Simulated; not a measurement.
All-electron atom: Yb+ in [Xe] 4f14 6s0.75 5d0.25 (fractional occupations, a model configuration). All-electron calculation, scalar-relativistic Kohn-Sham, r2SCAN, spin-polarised, spherical densities, finite nucleus; open shells are filled with parallel spins first (spin-orbit coupling, left out, can overturn this in heavy ions); meta-GGA in the generalised Kohn-Sham scheme; Fermi nuclear charge, rms radius 5.3108 fm. Program: a radial shooting solver on a logarithmic mesh with Libxc functionals.

X-ray form factor f0, the Fourier transform of the density (f0(0) = 69):

sin(theta)/lambda (1/angstrom),f0 (electrons)
0.05,68.118
0.1,65.829
0.15,62.765
0.2,59.348
0.25,55.809
0.3,52.315
0.4,45.898
0.5,40.470
0.6,35.912
0.8,28.695
1,23.460
1.25,19.154
1.5,16.497
2,13.014

Time and hardware: the run behind this took 0.3 s (wall time) on one thread (processor not recorded).
